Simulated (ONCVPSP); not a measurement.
**LDA (Perdew-Wang 92) ONCV dataset for tellurium, scalar-relativistic all-electron reference.**

```
Element                 : tellurium
Generator               : ONCVPSP 4.0.1
Type                    : optimised norm-conserving Vanderbilt (ONCV)
Functional              : LDA (Perdew-Wang 92)
Relativity              : scalar-relativistic
Frozen core             : [Kr] 4d10
Valence charge          : 6
Reference configuration : 5s2 5p4
Partial waves           : 5s: rc 1.50 bohr, ncon 4, nbas 8, qcut 3.6 1/bohr, 2 projectors, debl 2.1 Ha; 5p: rc 2.05 bohr, ncon 4, nbas 8, qcut 4.5 1/bohr, 2 projectors, debl 3.2 Ha; d scattering state at 0.46 Ha: rc 1.70 bohr, ncon 4, nbas 8, qcut 5.6 1/bohr, 3 projectors, debl 3.9 Ha
Local potential         : polynomial inside 1.25 bohr (lpopt 2, dvloc0 -1 Ha)
Core correction         : polynomial model core, fcfact 0.6
```

All-electron outer shells of the reference configuration (LDA (PZ), scalar-relativistic, ld1.x):

| shell | level (eV) | outermost node (bohr) | outermost maximum (bohr) |
| --- | --- | --- | --- |
| 4p | -114.19 | 0.38 | 0.74 |
| 4d | -41.70 | 0.36 | 0.81 |
| 5s | -15.36 | 0.91 | 1.77 |
| 5p | -6.12 | 1.00 | 2.17 |

(1) Does the generator finish with these settings?

Answers

(1) No. ONCVPSP 4.0.1 stopped with "optimize: ERROR ps0norm > uunorm, code will stop": the continuity conditions at rc already need more norm inside rc than the all-electron wave has, so norm conservation cannot be met. It happened in the s channel.

The ONCVPSP run behind this lasted 0.21 s of wall time on one thread (processor not recorded).
